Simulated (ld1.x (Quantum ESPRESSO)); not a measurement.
Logarithmic derivatives: protactinium, TM

ld1.x (Quantum ESPRESSO) 7.5 input, shortened:

```
&input
   title='Pa', zed=91., rel=1, dft='PBESOL', iswitch=3,
   config='[Rn] 5f3 6d0 7s2 7p0'
 /
 &inputp
   pseudotype=2, tm=.true., lloc=2,
   nlcc=.true., rcore=1.40
 /
4
6S  1  0   2.00   0.00  2.05  2.05  0.0
6P  2  1   6.00   0.00  2.95  2.95  0.0
5F  4  3   3.00   0.00  1.45  1.45  0.0
6D  3  2   0.00   0.00  3.15  3.15  0.0
 &test
   configts(1)='5f3 6s2 6p6 6d0 7s2 7p0'
 /
```

Occupied shells without a wave of their own: 7s. They enter only through the test configuration that unscreens the potential, and ld1.x also counts them in the model core charge.

The phase is arctan(r·u′/u) with u = r·R(r), unwrapped; energies in Ry, scanned from -5 to 5 Ry. A pole is an energy at which the radial function vanishes at the test radius. The pseudo phase is shifted by a multiple of π to meet the all-electron one at the reference energy, and phase errors are pseudo minus all-electron; the curves can meet again beyond the range given. Levels narrower than the energy grid can be missing from the lists of poles.

| channel | radius (bohr) | reference energy (Ry) | poles, all-electron | poles, pseudo | unbroken range about the reference energy with phases within 0.05 rad | phase error 1 Ry above the reference energy (rad) |
| --- | --- | --- | --- | --- | --- | --- |
| s | 3.39 | -3.20 | -3.17, 1.65 | -3.17, 0.72, 3.90 | below -0.9 | -0.002 |
| p | 3.39 | -1.53 | -1.39, 3.07 | -1.39, 2.63 | below 0.2 | -0.007 |
| d | 3.39 | -0.13 | 0.63 | 0.62, 4.79 | below 1.9 | -0.005 |
| f | 3.39 | -0.02 | 0.09, 3.20 | 0.09, 3.62 | below 1.0 | +0.045 |

The potential misses its own reference levels by up to 0.8 eV. ld1.x takes every shell without a wave as core, so the model core holds the 7s electrons as well and exchange and correlation see them twice. This cancels in the reference configuration, but the file is broken for other ones, and its errors say nothing about a proper core correction.

Phases in the d channel:

```tsv
E (Ry)	all-electron	pseudo
-5.00	1.436	1.436
-4.48	1.427	1.427
-3.96	1.418	1.418
-3.44	1.405	1.405
-2.92	1.389	1.389
-2.40	1.368	1.368
-1.88	1.336	1.335
-1.36	1.280	1.279
-0.84	1.150	1.149
-0.32	0.434	0.433
0.20	-1.339	-1.340
0.72	-1.599	-1.602
1.24	-1.720	-1.729
1.76	-1.861	-1.893
2.28	-2.231	-2.445
2.80	-3.749	-4.090
3.32	-4.399	-4.489
3.84	-4.562	-4.610
4.36	-4.637	-4.674
4.88	-4.684	-4.720
```

Timing: the calculation behind this took 5.9 s of wall time on one thread (processor not recorded).
